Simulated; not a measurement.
Computed with r2SCAN-D4/def2-TZVP. No frequencies were computed at this level.

Input:
```yaml
crystal:
  periodic: [false, false, false]
  atoms:
    - { symbol: O, position_ang: [3.037574, 0.198549, -0.094038] }
    - { symbol: Si, position_ang: [1.521947, 0.766071, -0.266972] }
    - { symbol: Si, position_ang: [0.044366, -0.651862, 0.660873] }
    - { symbol: Si, position_ang: [-2.127331, -0.085445, 0.172385] }
    - { symbol: H, position_ang: [3.228784, -0.692588, 0.18142] }
    - { symbol: H, position_ang: [2.026506, 2.054881, -0.773453] }
    - { symbol: H, position_ang: [0.337789, -1.80309, -0.282002] }
    - { symbol: H, position_ang: [-2.6631, -0.098874, -1.194171] }
    - { symbol: H, position_ang: [-3.020761, -0.964481, 0.934668] }
    - { symbol: H, position_ang: [-2.385776, 1.276838, 0.661287] }
basis:
  gaussian: { orbitals: def2-tzvp }
hamiltonian:
  xc: r2scan
  dispersion: d4
relax:
  max_steps: 150
```

Output:

```
Functional definition: r2SCAN
1171 factors; their error is unknown
mean field evaluation 1: about -25768.9092 eV, gradient 5.8e1 eV
mean field evaluation 2: about -25734.2838 eV, gradient 1.3e2 eV
mean field evaluation 4: about -25773.5382 eV, gradient 1.9e1 eV
mean field evaluation 8: about -25775.1471 eV, gradient 1.2e-1 eV
mean field evaluation 16: about -25775.1244 eV, gradient 7.4e-4 eV
mean field -25775.12438094 eV, -947.2183499926 hartree, gradient 7.1e-5 eV, S^2 0.000000; 0 other end points of the search recorded, 0 dependent functions left out
reference -25775.12439581 eV, -947.2183505390 hartree; 28, 28 occupied and 150, 150 virtual orbitals, 1171 factors
relax step   1: F+E_penalty+E_count = -25775.18555910 eV  Δ(F+E_penalty+E_count) = +0.000e0 eV  max|allowed force component| = 8.632e-1 eV/Å  Δτ_max = 0.0000 Å  (30 SCF iters, accepted)
these checks for a lower state are left out or cut short: starts, cluster_reference, orbital_swaps, neighbouring_geometries, increment
1171 factors; their error is unknown
mean field -25775.40356503 eV, -947.2286098187 hartree, gradient 2.1e-5 eV, S^2 0.000000; 0 other end points of the search recorded, 0 dependent functions left out
reference -25775.40357981 eV, -947.2286103619 hartree; 28, 28 occupied and 150, 150 virtual orbitals, 1171 factors
relax step   2: F+E_penalty+E_count = -25775.46452022 eV  Δ(F+E_penalty+E_count) = -2.790e-1 eV  max|allowed force component| = 4.201e-1 eV/Å  Δτ_max = 0.1947 Å  (31 SCF iters, accepted)
these checks for a lower state are left out or cut short: starts, cluster_reference, orbital_swaps, neighbouring_geometries, increment
1171 factors; their error is unknown
mean field evaluation 32: about -25775.5028 eV, gradient 1.5e-5 eV
mean field -25775.50283409 eV, -947.2322578894 hartree, gradient 1.6e-5 eV, S^2 0.000000; 0 other end points of the search recorded, 0 dependent functions left out
reference -25775.50284884 eV, -947.2322584315 hartree; 28, 28 occupied and 150, 150 virtual orbitals, 1171 factors
relax step   3: F+E_penalty+E_count = -25775.56389666 eV  Δ(F+E_penalty+E_count) = -9.938e-2 eV  max|allowed force component| = 4.481e-1 eV/Å  Δτ_max = 0.1920 Å  (32 SCF iters, accepted)
these checks for a lower state are left out or cut short: starts, cluster_reference, orbital_swaps, neighbouring_geometries, increment
1171 factors; their error is unknown
mean field -25775.56879981 eV, -947.2346820850 hartree, gradient 1.7e-5 eV, S^2 0.000000; 0 other end points of the search recorded, 0 dependent functions left out
reference -25775.56881451 eV, -947.2346826252 hartree; 28, 28 occupied and 150, 150 virtual orbitals, 1171 factors
relax step   4: F+E_penalty+E_count = -25775.63008530 eV  Δ(F+E_penalty+E_count) = -6.619e-2 eV  max|allowed force component| = 8.875e-1 eV/Å  Δτ_max = 0.1950 Å  (31 SCF iters, accepted)
these checks for a lower state are left out or cut short: starts, cluster_reference, orbital_swaps, neighbouring_geometries, increment
1171 factors; their error is unknown
mean field -25775.61110296 eV, -947.2362366970 hartree, gradient 1.0e-5 eV, S^2 0.000000; 0 other end points of the search recorded, 0 dependent functions left out
reference -25775.61111766 eV, -947.2362372373 hartree; 28, 28 occupied and 150, 150 virtual orbitals, 1171 factors
relax step   5: F+E_penalty+E_count = -25775.67248002 eV  Δ(F+E_penalty+E_count) = -4.239e-2 eV  max|allowed force component| = 7.652e-1 eV/Å  Δτ_max = 0.1939 Å  (32 SCF iters, accepted)
these checks for a lower state are left out or cut short: starts, cluster_reference, orbital_swaps, neighbouring_geometries, increment
1171 factors; their error is unknown
mean field -25775.61127117 eV, -947.2362428785 hartree, gradient 1.8e-5 eV, S^2 0.000000; 0 other end points of the search recorded, 0 dependent functions left out
reference -25775.61128584 eV, -947.2362434177 hartree; 28, 28 occupied and 150, 150 virtual orbitals, 1171 factors
relax step   6: F+E_penalty+E_count = -25775.67344433 eV  Δ(F+E_penalty+E_count) = -9.643e-4 eV  max|allowed force component| = 9.328e-1 eV/Å  Δτ_max = 0.2000 Å  (31 SCF iters, accepted)
these checks for a lower state are left out or cut short: starts, cluster_reference, orbital_swaps, neighbouring_geometries, increment
1171 factors; their error is unknown
mean field -25775.53960989 eV, -947.2336093751 hartree, gradient 1.8e-5 eV, S^2 0.000000; 0 other end points of the search recorded, 0 dependent functions left out
reference -25775.53962459 eV, -947.2336099153 hartree; 28, 28 occupied and 150, 150 virtual orbitals, 1171 factors
relax step   7: F+E_penalty+E_count = -25775.60106780 eV  Δ(F+E_penalty+E_count) = +7.238e-2 eV  max|allowed force component| = 8.108e-1 eV/Å  Δτ_max = 0.1998 Å  (32 SCF iters, rejected (line search))
these checks for a lower state are left out or cut short: starts, cluster_reference, orbital_swaps, neighbouring_geometries, increment
1171 factors; their error is unknown
mean field evaluation 64: about -25775.6540 eV, gradient 2.0e-1 eV
mean field -25775.65412090 eV, -947.2378175771 hartree, gradient 1.0e-5 eV, S^2 0.000000; 0 other end points of the search recorded, 0 dependent functions left out
reference -25775.65413558 eV, -947.2378181167 hartree; 28, 28 occupied and 150, 150 virtual orbitals, 1171 factors
relax step   8: F+E_penalty+E_count = -25775.71628059 eV  Δ(F+E_penalty+E_count) = -4.284e-2 eV  max|allowed force component| = 4.326e-1 eV/Å  Δτ_max = 0.0999 Å  (31 SCF iters, accepted)
these checks for a lower state are left out or cut short: starts, cluster_reference, orbital_swaps, neighbouring_geometries, increment
1171 factors; their error is unknown
mean field -25775.66580317 eV, -947.2382468928 hartree, gradient 1.1e-5 eV, S^2 0.000000; 0 other end points of the search recorded, 0 dependent functions left out
reference -25775.66581784 eV, -947.2382474319 hartree; 28, 28 occupied and 150, 150 virtual orbitals, 1171 factors
relax step   9: F+E_penalty+E_count = -25775.72806866 eV  Δ(F+E_penalty+E_count) = -1.179e-2 eV  max|allowed force component| = 2.139e-1 eV/Å  Δτ_max = 0.1000 Å  (32 SCF iters, accepted)
these checks for a lower state are left out or cut short: starts, cluster_reference, orbital_swaps, neighbouring_geometries, increment
1171 factors; their error is unknown
mean field -25775.67051969 eV, -947.2384202217 hartree, gradient 2.1e-5 eV, S^2 0.000000; 0 other end points of the search recorded, 0 dependent functions left out
reference -25775.67053432 eV, -947.2384207593 hartree; 28, 28 occupied and 150, 150 virtual orbitals, 1171 factors
relax step  10: F+E_penalty+E_count = -25775.73295957 eV  Δ(F+E_penalty+E_count) = -4.891e-3 eV  max|allowed force component| = 1.868e-1 eV/Å  Δτ_max = 0.1146 Å  (31 SCF iters, accepted)
these checks for a lower state are left out or cut short: starts, cluster_reference, orbital_swaps, neighbouring_geometries, increment
1171 factors; their error is unknown
mean field -25775.67307858 eV, -947.2385142591 hartree, gradient 9.0e-6 eV, S^2 0.000000; 0 other end points of the search recorded, 0 dependent functions left out
reference -25775.67309319 eV, -947.2385147960 hartree; 28, 28 occupied and 150, 150 virtual orbitals, 1171 factors
relax step  11: F+E_penalty+E_count = -25775.73557547 eV  Δ(F+E_penalty+E_count) = -2.616e-3 eV  max|allowed force component| = 9.931e-2 eV/Å  Δτ_max = 0.0182 Å  (33 SCF iters, accepted)
these checks for a lower state are left out or cut short: starts, cluster_reference, orbital_swaps, neighbouring_geometries, increment
1171 factors; their error is unknown
mean field evaluation 96: about -25775.6750 eV, gradient 2.6e-5 eV
mean field -25775.67500837 eV, -947.2385851777 hartree, gradient 2.6e-5 eV, S^2 0.000000; 0 other end points of the search recorded, 0 dependent functions left out
reference -25775.67502295 eV, -947.2385857132 hartree; 28, 28 occupied and 150, 150 virtual orbitals, 1171 factors
relax step  12: F+E_penalty+E_count = -25775.73763614 eV  Δ(F+E_penalty+E_count) = -2.061e-3 eV  max|allowed force component| = 3.597e-2 eV/Å  Δτ_max = 0.0344 Å  (31 SCF iters, accepted)
these checks for a lower state are left out or cut short: starts, cluster_reference, orbital_swaps, neighbouring_geometries, increment
1171 factors; their error is unknown
mean field -25775.67594208 eV, -947.2386194909 hartree, gradient 1.2e-5 eV, S^2 0.000000; 0 other end points of the search recorded, 0 dependent functions left out
reference -25775.67595661 eV, -947.2386200247 hartree; 28, 28 occupied and 150, 150 virtual orbitals, 1171 factors
relax step  13: F+E_penalty+E_count = -25775.73875171 eV  Δ(F+E_penalty+E_count) = -1.116e-3 eV  max|allowed force component| = 4.986e-2 eV/Å  Δτ_max = 0.0742 Å  (32 SCF iters, accepted)
these checks for a lower state are left out or cut short: starts, cluster_reference, orbital_swaps, neighbouring_geometries, increment
1171 factors; their error is unknown
mean field -25775.67641440 eV, -947.2386368482 hartree, gradient 1.0e-5 eV, S^2 0.000000; 0 other end points of the search recorded, 0 dependent functions left out
reference -25775.67642893 eV, -947.2386373820 hartree; 28, 28 occupied and 150, 150 virtual orbitals, 1171 factors
relax step  14: F+E_penalty+E_count = -25775.73926357 eV  Δ(F+E_penalty+E_count) = -5.119e-4 eV  max|allowed force component| = 4.692e-2 eV/Å  Δτ_max = 0.0335 Å  (32 SCF iters, accepted)
these checks for a lower state are left out or cut short: starts, cluster_reference, orbital_swaps, neighbouring_geometries, increment
1171 factors; their error is unknown
mean field -25775.67662913 eV, -947.2386447394 hartree, gradient 8.7e-6 eV, S^2 0.000000; 0 other end points of the search recorded, 0 dependent functions left out
reference -25775.67664366 eV, -947.2386452732 hartree; 28, 28 occupied and 150, 150 virtual orbitals, 1171 factors
relax step  15: F+E_penalty+E_count = -25775.73947237 eV  Δ(F+E_penalty+E_count) = -2.088e-4 eV  max|allowed force component| = 4.095e-2 eV/Å  Δτ_max = 0.0162 Å  (33 SCF iters, accepted)
these checks for a lower state are left out or cut short: starts, cluster_reference, orbital_swaps, neighbouring_geometries, increment
1171 factors; their error is unknown
mean field -25775.67672363 eV, -947.2386482122 hartree, gradient 8.8e-6 eV, S^2 0.000000; 0 other end points of the search recorded, 0 dependent functions left out
reference -25775.67673816 eV, -947.2386487461 hartree; 28, 28 occupied and 150, 150 virtual orbitals, 1171 factors
relax step  16: F+E_penalty+E_count = -25775.73956078 eV  Δ(F+E_penalty+E_count) = -8.841e-5 eV  max|allowed force component| = 2.764e-2 eV/Å  Δτ_max = 0.0069 Å  (33 SCF iters, accepted)
these checks for a lower state are left out or cut short: starts, cluster_reference, orbital_swaps, neighbouring_geometries, increment
1171 factors; their error is unknown
mean field evaluation 128: about -25775.6768 eV, gradient 5.4e-4 eV
mean field -25775.67676813 eV, -947.2386498477 hartree, gradient 1.3e-5 eV, S^2 0.000000; 0 other end points of the search recorded, 0 dependent functions left out
reference -25775.67678266 eV, -947.2386503817 hartree; 28, 28 occupied and 150, 150 virtual orbitals, 1171 factors
relax step  17: F+E_penalty+E_count = -25775.73958632 eV  Δ(F+E_penalty+E_count) = -2.555e-5 eV  max|allowed force component| = 9.471e-3 eV/Å  Δτ_max = 0.0071 Å  (26 SCF iters, accepted)
1171 factors; their error is unknown
mean field -25775.67676813 eV, -947.2386498477 hartree, gradient 1.4e-5 eV, S^2 0.000000; 1 other end points of the search recorded, 0 dependent functions left out
reference -25775.67678266 eV, -947.2386503817 hartree; 28, 28 occupied and 150, 150 virtual orbitals, 1171 factors
Total energy: -25775.73960086 eV, -947.2409589076 hartree
Atom 0 at     2.997770     0.366389    -0.454462 Å, force    -0.001456    -0.004163     0.002172 eV/Å
Atom 1 at     1.421720     0.573489    -0.044958 Å, force    -0.009471    -0.007323    -0.003153 eV/Å
Atom 2 at     0.032248    -0.860284     0.872824 Å, force     0.001839     0.000244    -0.002443 eV/Å
Atom 3 at    -1.994194    -0.010508     0.075372 Å, force     0.003157     0.003696     0.000346 eV/Å
Atom 4 at     3.290006    -0.541960    -0.587077 Å, force     0.003479     0.002626    -0.000824 eV/Å
Atom 5 at     1.271919     2.041644     0.098873 Å, force     0.001741     0.006474     0.002128 eV/Å
Atom 6 at     0.354202    -2.191328     0.263619 Å, force     0.000870     0.000504     0.001566 eV/Å
Atom 7 at    -2.351118    -0.435404    -1.304619 Å, force     0.000325    -0.001370    -0.001526 eV/Å
Atom 8 at    -3.112260    -0.417776     0.968884 Å, force     0.000057     0.000095     0.001019 eV/Å
Atom 9 at    -1.910296     1.475738     0.111541 Å, force    -0.000542    -0.000783     0.000715 eV/Å
Dipole moment:     0.315011    -0.127753    -0.157962 e Å
```

Cost: roughly 2.2 core-minutes.
